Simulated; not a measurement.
Consider the redistribution: `N=[CH][Al]([SH])[Cl]` + `BB(C)Cl` → `[BH2][Al]([SH])[CH]=N` + `CB(Cl)Cl`.

Computed with an electronic-structure code on PBE0-D4/def2-TZVP structures; ΔE is electronic, products minus reactants. CCSD(T)/CBS adds triple-zeta CCSD(T) − MP2 to the extrapolated MP2 energy (def2 sets, frozen cores). DFT in def2-TZVPP. B3LYP here is the variant with VWN-RPA as its local correlation; programs differ in this. One conformer a species, not always the lowest.

| level | ΔE (kJ/mol) | difference from CCSD(T)/CBS |
| --- | --- | --- |
| PBE-D4 | 87.1 | -6.4 |
| r2SCAN-D4 | 97.1 | 3.6 |
| PBE0-D4 | 91.1 | -2.4 |
| B3LYP-D4 | 96.6 | 3.1 |
| B2PLYP | 95.8 | 2.3 |
| PBE | 87.0 | -6.5 |
| PBE0 | 90.9 | -2.6 |
| B3LYP | 96.7 | 3.2 |
| MP2/def2-TZVPP | 92.7 | -0.8 |
| CCSD/def2-TZVPP | 91.9 | -1.6 |
| CCSD(T)/def2-TZVPP | 89.6 | -3.9 |
| MP2/def2-QZVPP | 95.1 | 1.6 |
| SCS-MP2/def2-QZVPP | 94.9 | 1.4 |
| HF/CBS(def2) | 103.8 | 10.3 |
| MP2/CBS(def2) | 96.6 | 3.1 |
| CCSD/CBS(def2) | 95.8 | 2.3 |
| CCSD(T)/CBS | 93.5 | 0 |

Largest T1 diagnostic among the species: 0.013.

In def2-TZVPP, CCSD(T) changes the Hartree–Fock value by −13.9 kJ/mol (the triples alone add −2.3 kJ/mol) and MP2 changes it by −10.7 kJ/mol. From PBE to PBE0 (25 % exact exchange), in def2-TZVPP and without D4, ΔE moves by +3.9 kJ/mol.

CCSD(T)/CBS has its own doubt, a few kJ/mol and more with outer-core shells, so smaller differences from it don't rank the levels.

Wall-clock times of runs on species here (7 to 10 atoms): PBE-D4/def2-TZVPP single point (4 runs), 1.4 to 2.9 s each; B3LYP-D4/def2-TZVPP single point (4 runs), 2.6 to 5.5 s each; PBE0-D4/def2-TZVP relaxation (4 runs), 26 to 61 s each; PBE0-D4/def2-TZVP vibrational analysis (3 runs), 52 s to 2.2 min each. They ran on 2 to 4 threads of various AMD EPYC and Arm Neoverse processors. The hosts were shared with other jobs. The program was a development build.
